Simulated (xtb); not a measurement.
xtb input (GFN2-xTB):

```bash
xtb mol.xyz --gfn 2 --sp --chrg 0 --uhf 0
```
mol.xyz:
```
3

Zr     0.00177350    -0.00644462    -0.32054545
F      1.56274006     0.01820541     0.72091320
F     -1.57062230     0.01043733     0.70373323
```

Output:

```
           -------------------------------------------------
          |                Calculation Setup                |
           -------------------------------------------------

           -------------------------------------------------
          |                 G F N 2 - x T B                 |
           -------------------------------------------------

        Reference                      10.1021/acs.jctc.8b01176
      * Hamiltonian:
        H0-scaling (s, p, d)           1.850000    2.230000    2.230000
        zeta-weighting                 0.500000
      * Dispersion:
        s8                             2.700000
        a1                             0.520000
        a2                             5.000000
        s9                             5.000000
      * Repulsion:
        kExp                           1.500000    1.000000
        rExp                           1.000000
      * Coulomb:
        alpha                          2.000000
        third order                    shell-resolved
        anisotropic                    true
        a3                             3.000000
        a5                             4.000000
        cn-shift                       1.200000
        cn-exp                         4.000000
        max-rad                        5.000000

          ...................................................
          :                      SETUP                      :
          :.................................................:
          :  # basis functions                  18          :
          :  # atomic orbitals                  17          :
          :  # shells                            7          :
          :  # electrons                        18          :
          :  max. iterations                   250          :
          :  Hamiltonian                  GFN2-xTB          :
          :  restarted?                      false          :
          :  GBSA solvation                  false          :
          :  PC potential                    false          :
          :  electronic temp.          300.0000000     K    :
          :  accuracy                    1.0000000          :
          :  -> integral cutoff          0.2500000E+02      :
          :  -> integral neglect         0.1000000E-07      :
          :  -> SCF convergence          0.1000000E-05 Eh   :
          :  -> wf. convergence          0.1000000E-03 e    :
          :  Broyden damping             0.4000000          :
          :  net charge                          0          :
          :  unpaired electrons                  0          :
          ...................................................

 iter      E             dE          RMSdq      gap      omega  full diag
   1    -10.9414745 -0.109415E+02  0.148E+01    1.07       0.0  T
   2    -11.1035475 -0.162073E+00  0.723E+00    1.07       1.0  T
   3    -11.1055512 -0.200369E-02  0.422E+00    1.11       1.0  T
   4    -11.1058512 -0.300026E-03  0.701E-01    1.20       1.0  T
   5    -11.1058776 -0.263856E-04  0.582E-01    1.20       1.0  T
   6    -11.1059002 -0.225933E-04  0.175E-01    1.22       1.0  T
   7    -11.1058974  0.281973E-05  0.351E-01    1.23       1.0  T
   8    -11.1059100 -0.126092E-04  0.390E-02    1.22       1.5  T
   9    -11.1059102 -0.245538E-06  0.158E-03    1.22      36.6  T
  10    -11.1059102 -0.224233E-08  0.707E-04    1.22      81.7  T
  11    -11.1059102 -0.315918E-09  0.297E-05    1.22    1945.4  T

   *** convergence criteria satisfied after 11 iterations ***

         #    Occupation            Energy/Eh            Energy/eV
      -------------------------------------------------------------
         1        2.0000           -0.8322871             -22.6477
       ...           ...                  ...                  ...
         3        2.0000           -0.5165727             -14.0567
         4        2.0000           -0.4938926             -13.4395
         5        2.0000           -0.4864151             -13.2360
         6        2.0000           -0.4825882             -13.1319
         7        2.0000           -0.4806204             -13.0783
         8        2.0000           -0.4800402             -13.0626
         9        2.0000           -0.3249594              -8.8426 (HOMO)
        10                         -0.2800245              -7.6199 (LUMO)
        11                         -0.2765527              -7.5254
        12                         -0.2717179              -7.3938
        13                         -0.2339204              -6.3653
        14                         -0.1809632              -4.9243
       ...                                ...                  ...
        17                          0.4093587              11.1392
      -------------------------------------------------------------
                  HL-Gap            0.0449349 Eh            1.2227 eV
             Fermi-level           -0.3025042 Eh           -8.2316 eV

 SCC (total)                   0 d,  0 h,  0 min,  0.002 sec
 SCC setup                      ...        0 min,  0.000 sec (  3.347%)
 Dispersion                     ...        0 min,  0.000 sec (  1.980%)
 classical contributions        ...        0 min,  0.000 sec (  0.652%)
 integral evaluation            ...        0 min,  0.000 sec ( 16.677%)
 iterations                     ...        0 min,  0.001 sec ( 53.842%)
 molecular gradient             ...        0 min,  0.000 sec ( 19.540%)
 printout                       ...        0 min,  0.000 sec (  3.600%)

         :::::::::::::::::::::::::::::::::::::::::::::::::::::
         ::                     SUMMARY                     ::
         :::::::::::::::::::::::::::::::::::::::::::::::::::::
         :: total energy             -11.087803888247 Eh    ::
         :: gradient norm              0.022341673245 Eh/a0 ::
         :: HOMO-LUMO gap              1.222740391737 eV    ::
         ::.................................................::
         :: SCC energy               -11.105910210339 Eh    ::
         :: -> isotropic ES            0.041379321353 Eh    ::
         :: -> anisotropic ES          0.000810640606 Eh    ::
         :: -> anisotropic XC         -0.000127092305 Eh    ::
         :: -> dispersion             -0.000973119213 Eh    ::
         :: repulsion energy           0.018106322092 Eh    ::
         :: add. restraining           0.000000000000 Eh    ::
         :: total charge              -0.000000000003 e     ::
         :::::::::::::::::::::::::::::::::::::::::::::::::::::

           -------------------------------------------------
          |                Property Printout                |
           -------------------------------------------------

    * Orbital Energies and Occupations

         #    Occupation            Energy/Eh            Energy/eV
      -------------------------------------------------------------
         1        2.0000           -0.8322871             -22.6477
         2        2.0000           -0.8181702             -22.2635
         3        2.0000           -0.5165727             -14.0567
         4        2.0000           -0.4938926             -13.4395
         5        2.0000           -0.4864151             -13.2360
         6        2.0000           -0.4825882             -13.1319
         7        2.0000           -0.4806204             -13.0783
         8        2.0000           -0.4800402             -13.0626
         9        2.0000           -0.3249594              -8.8426 (HOMO)
        10                         -0.2800245              -7.6199 (LUMO)
        11                         -0.2765527              -7.5254
        12                         -0.2717179              -7.3938
        13                         -0.2339204              -6.3653
Note: The following floating-point exceptions are signalling: IEEE_DENORMAL
normal termination of xtb
        14                         -0.1809632              -4.9243
        15                         -0.0616109              -1.6765
        16                          0.3004404               8.1754
        17                          0.4093587              11.1392
      -------------------------------------------------------------
                  HL-Gap            0.0449349 Eh            1.2227 eV
             Fermi-level           -0.3025042 Eh           -8.2316 eV

     #   Z          covCN         q      C6AA      α(0)
     1  40 Zr       1.282     0.752   463.338    49.303
     2   9 F        0.641    -0.376    13.252     4.296
     3   9 F        0.641    -0.376    13.252     4.296

 Mol. C6AA /au·bohr⁶  :        783.931561
 Mol. C8AA /au·bohr⁸  :      91986.724523
 Mol. α(0) /au        :         57.894505

Wiberg/Mayer (AO) data.
largest (>0.10) Wiberg bond orders for each atom

 ---------------------------------------------------------------------------
     #   Z sym  total        # sym  WBO       # sym  WBO       # sym  WBO
 ---------------------------------------------------------------------------
     1  40 Zr   2.123 --     2 F    1.061     3 F    1.061
     2   9 F    1.098 --     1 Zr   1.061
     3   9 F    1.098 --     1 Zr   1.061
 ---------------------------------------------------------------------------

Topologies differ in total number of bonds
Writing topology from bond orders to xtbtopo.mol

molecular dipole:
                 x           y           z       tot (Debye)
 q only:        0.008      -0.030      -1.467
   full:        0.009      -0.032      -1.570       3.991
molecular quadrupole (traceless):
                xx          xy          yy          xz          yz          zz
 q only:       -6.046      -0.024       3.838      -0.045      -0.033       2.209
  q+dip:       -6.188      -0.025       3.807      -0.047      -0.029       2.381
   full:       -6.618      -0.026       3.958      -0.051      -0.026       2.660

           -------------------------------------------------
          | TOTAL ENERGY              -11.087803888247 Eh   |
          | GRADIENT NORM               0.022341673245 Eh/α |
          | HOMO-LUMO GAP               1.222740391737 eV   |
           -------------------------------------------------

------------------------------------------------------------------------
------------------------------------------------------------------------
 total:
 SCF:
```
